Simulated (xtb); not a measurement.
C₄H₁₀N, doublet, from a rough starting geometry; GFN2-xTB (xtb).

Input for xtb:
```
$ xtb mol.xyz --gfn 2 --uhf 1 --opt vtight --json

# file mol.xyz
15

C      2.42559007    -0.33726418     0.06491910
C      1.06640745     0.39657777    -0.06128516
N      0.02254673    -0.48302207     0.41029351
C     -1.25418217     0.14941428     0.62164424
C     -2.24569103    -0.23282178    -0.53239482
H      2.61593873    -0.49794195     1.14493865
H      2.44388385    -1.27159617    -0.36517649
H      3.19774591     0.34289289    -0.27715637
H      1.09602262     1.38638842     0.45139662
H      0.83719218     0.54115540    -1.10164678
H     -1.13833191     1.29902817     0.65727951
H     -1.66953138    -0.18372674     1.56069174
H     -2.28811816    -1.31794607    -0.64823134
H     -1.89835776     0.14603362    -1.51253280
H     -3.22523085     0.14792313    -0.31165874
```

What the program printed (banner, timings and long lists left out):

```
   ID    Z sym.   atoms
    1    6 C      1, 2, 4, 5
    2    7 N      3
    3    1 H      6-15

           -------------------------------------------------
          |                Calculation Setup                |
           -------------------------------------------------

           -------------------------------------------------
          |                 G F N 2 - x T B                 |
           -------------------------------------------------

          ...................................................
          :                      SETUP                      :
          :.................................................:
          :  # basis functions                  30          :
          :  # atomic orbitals                  30          :
          :  # shells                           20          :
          :  # electrons                        31          :
          :  max. iterations                   250          :
          :  Hamiltonian                  GFN2-xTB          :
          :  restarted?                      false          :
          :  GBSA solvation                  false          :
          :  PC potential                    false          :
          :  electronic temp.          300.0000000     K    :
          :  accuracy                    1.0000000          :
          :  -> integral cutoff          0.2500000E+02      :
          :  -> integral neglect         0.1000000E-07      :
          :  -> SCF convergence          0.1000000E-05 Eh   :
          :  -> wf. convergence          0.1000000E-03 e    :
          :  Broyden damping             0.4000000          :
          :  net charge                          0          :
          :  unpaired electrons                  1          :
          ...................................................

 iter      E             dE          RMSdq      gap      omega  full diag
   1    -16.6899723 -0.166900E+02  0.280E+00   10.13       0.0  T
   2    -16.7130969 -0.231246E-01  0.152E+00   10.49       1.0  T
   3    -16.7139724 -0.875530E-03  0.580E-01   10.67       1.0  T
   4    -16.7140963 -0.123900E-03  0.858E-02   10.66       1.0  T
   5    -16.7141032 -0.688211E-05  0.465E-02   10.67       1.0  T
   6    -16.7141036 -0.453053E-06  0.518E-03   10.66       5.0  T
   7    -16.7141037 -0.572882E-07  0.200E-03   10.66      12.9  T
   8    -16.7141037 -0.662686E-08  0.560E-04   10.66      46.1  T
   9    -16.7141037 -0.633772E-09  0.164E-04   10.66     157.8  T

   *** convergence criteria satisfied after 9 iterations ***

         :::::::::::::::::::::::::::::::::::::::::::::::::::::
         ::                     SUMMARY                     ::
         :::::::::::::::::::::::::::::::::::::::::::::::::::::
         :: total energy             -16.496990641661 Eh    ::
         :: gradient norm              0.102690170888 Eh/a0 ::
         :: HOMO-LUMO gap             10.664111671221 eV    ::
         ::.................................................::
         :: SCC energy               -16.714098273641 Eh    ::
         :: -> isotropic ES            0.011614664502 Eh    ::
         :: -> anisotropic ES          0.004784946606 Eh    ::
         :: -> anisotropic XC          0.017164910085 Eh    ::
         :: -> dispersion             -0.006976490315 Eh    ::
         :: repulsion energy           0.217107631980 Eh    ::
         :: add. restraining           0.000000000000 Eh    ::
         :: total charge              -0.000000000000 e     ::
         :::::::::::::::::::::::::::::::::::::::::::::::::::::

      -----------------------------------------------------------
     |                   =====================                   |
     |                        A N C O P T                        |
     |                   =====================                   |
     |               Approximate Normal Coordinate               |
     |                Rational Function Optimizer                |
      -----------------------------------------------------------
      -----------------------------------------------------------
     |                   =====================                   |
     |                        A N C O P T                        |
     |                   =====================                   |
     |               Approximate Normal Coordinate               |
     |                Rational Function Optimizer                |
      -----------------------------------------------------------

          ...................................................
          :                      SETUP                      :
          :.................................................:
          :   optimization level         verytight          :
          :   max. optcycles                   300          :
          :   ANC micro-cycles                  20          :
          :   degrees of freedom                39          :
          :.................................................:
          :   RF solver                   davidson          :
          :   write xtbopt.log                true          :
          :   linear?                        false          :
          :   energy convergence         0.1000000E-06 Eh   :
          :   grad. convergence          0.2000000E-03 Eh/α :
          :   maxmium RF displ.          1.0000000          :
          :   Hlow (freq-cutoff)         0.1000000E-01      :
          :   Hmax (freq-cutoff)         5.0000000          :
          :   S6 in model hess.         20.0000000          :
          ...................................................

generating ANC from exact Hessian ...
Using Lindh-Hessian (1995)
 Shifting diagonal of input Hessian by    7.9373681170009057E-003
 Lowest  eigenvalues of input Hessian
    0.000000    0.000000    0.000000    0.000000    0.000000    0.000000
    0.010000    0.011369    0.014249    0.018681    0.021069    0.027960
[...]
 * total energy  :   -16.5073405 Eh     change       -0.4998565E-05 Eh
 * total energy  :   -16.5073455 Eh     change       -0.5003105E-05 Eh
 * total energy  :   -16.5073499 Eh     change       -0.4416567E-05 Eh
 * total energy  :   -16.5073535 Eh     change       -0.3634803E-05 Eh
 * total energy  :   -16.5073568 Eh     change       -0.3248529E-05 Eh
 * total energy  :   -16.5073591 Eh     change       -0.2326528E-05 Eh
 * total energy  :   -16.5073608 Eh     change       -0.1686802E-05 Eh
 * total energy  :   -16.5073630 Eh     change       -0.2247705E-05 Eh
 * total energy  :   -16.5073642 Eh     change       -0.1130206E-05 Eh
 * total energy  :   -16.5073643 Eh     change       -0.1121202E-06 Eh
 * total energy  :   -16.5073644 Eh     change       -0.1093003E-06 Eh
 * total energy  :   -16.5073644 Eh     change       -0.2300622E-07 Eh
   *** GEOMETRY OPTIMIZATION CONVERGED AFTER 41 ITERATIONS ***
         :: total energy             -16.507364411383 Eh    ::
[...]
         :: total charge               0.000000000000 e     ::
         :::::::::::::::::::::::::::::::::::::::::::::::::::::

           -------------------------------------------------
          |                Property Printout                |
           -------------------------------------------------

    * Orbital Energies and Occupations

         #    Occupation            Energy/Eh            Energy/eV
      -------------------------------------------------------------
         1        2.0000           -0.6324470             -17.2098
       ...           ...                  ...                  ...
         4        2.0000           -0.5682880             -15.4639
         5        2.0000           -0.5499048             -14.9637
         6        2.0000           -0.5210215             -14.1777
         7        2.0000           -0.5172238             -14.0744
         8        2.0000           -0.5053773             -13.7520
         9        2.0000           -0.4839871             -13.1700
        10        2.0000           -0.4627946             -12.5933
        11        2.0000           -0.4619237             -12.5696
        12        2.0000           -0.4499451             -12.2436
        13        2.0000           -0.4394629             -11.9584
        14        2.0000           -0.4369233             -11.8893
        15        2.0000           -0.3636127              -9.8944
        16        1.0000           -0.3343035              -9.0969 (HOMO)
        17                          0.0756264               2.0579 (LUMO)
        18                          0.1172427               3.1903
        19                          0.1282587               3.4901
        20                          0.1418417               3.8597
        21                          0.1531560               4.1676
        22                          0.1599907               4.3536
        23                          0.1839425               5.0053
        24                          0.1859597               5.0602
        25                          0.2028305               5.5193
        26                          0.2089101               5.6847
        27                          0.2595432               7.0625
       ...                                ...                  ...
        30                          0.3330585               9.0630
      -------------------------------------------------------------
                  HL-Gap            0.4099299 Eh           11.1548 eV
             Fermi-level           -0.2391483 Eh           -6.5076 eV

     #   Z          covCN         q      C6AA      α(0)
     1   6 C        3.754    -0.109    22.633     6.784
     2   6 C        3.745     0.037    20.017     6.382
     3   7 N        1.827    -0.267    27.776     7.810
     4   6 C        3.745     0.037    20.018     6.382
     5   6 C        3.754    -0.108    22.631     6.783
     6   1 H        0.925     0.046     2.375     2.410
     7   1 H        0.925     0.055     2.259     2.350
     8   1 H        0.925     0.035     2.515     2.480
     9   1 H        0.922     0.014     2.823     2.628
    10   1 H        0.922     0.055     2.258     2.350
    11   1 H        0.922     0.014     2.831     2.631
    12   1 H        0.922     0.055     2.255     2.349
    13   1 H        0.925     0.055     2.257     2.349
    14   1 H        0.925     0.046     2.376     2.411
    15   1 H        0.925     0.035     2.514     2.480

 Mol. C6AA /au·bohr⁶  :       1544.535385
 Mol. C8AA /au·bohr⁸  :      31732.871659
 Mol. α(0) /au        :         58.578449

Wiberg/Mayer (AO) data.
largest (>0.10) Wiberg bond orders for each atom

 ---------------------------------------------------------------------------
     #   Z sym  total        # sym  WBO       # sym  WBO       # sym  WBO
 ---------------------------------------------------------------------------
     1   6 C    3.995 --     2 C    1.001     8 H    0.987     6 H    0.986
                             7 H    0.986
     2   6 C    3.993 --     3 N    1.120     1 C    1.001     9 H    0.943
                            10 H    0.903
     3   7 N    2.493 --     2 C    1.120     4 C    1.120
     4   6 C    3.993 --     3 N    1.120     5 C    1.001    11 H    0.944
                            12 H    0.903
     5   6 C    3.995 --     4 C    1.001    15 H    0.987    14 H    0.986
                            13 H    0.986
     6   1 H    0.998 --     1 C    0.986
     7   1 H    0.997 --     1 C    0.986
     8   1 H    0.998 --     1 C    0.987
     9   1 H    0.999 --     2 C    0.943
    10   1 H    0.992 --     2 C    0.903
    11   1 H    0.999 --     4 C    0.944
    12   1 H    0.992 --     4 C    0.903
    13   1 H    0.997 --     5 C    0.986
    14   1 H    0.998 --     5 C    0.986
    15   1 H    0.998 --     5 C    0.987
 ---------------------------------------------------------------------------

Topologies differ in total number of bonds
Writing topology from bond orders to xtbtopo.mol

molecular dipole:
                 x           y           z       tot (Debye)
 q only:       -0.009       0.209       0.082
   full:       -0.027       0.631       0.249       1.727
molecular quadrupole (traceless):
                xx          xy          yy          xz          yz          zz
 q only:        2.431       0.320      -1.307      -0.401      -0.101      -1.124
  q+dip:        1.251       0.512      -1.147      -0.996      -0.530      -0.105
   full:        1.870       0.470      -1.589      -0.780      -0.640      -0.281

optimized geometry written to: xtbopt.xyz

           -------------------------------------------------
          | TOTAL ENERGY              -16.507364411383 Eh   |
          | GRADIENT NORM               0.000084508808 Eh/α |
          | HOMO-LUMO GAP              11.154760695657 eV   |
           -------------------------------------------------

normal termination of xtb
```
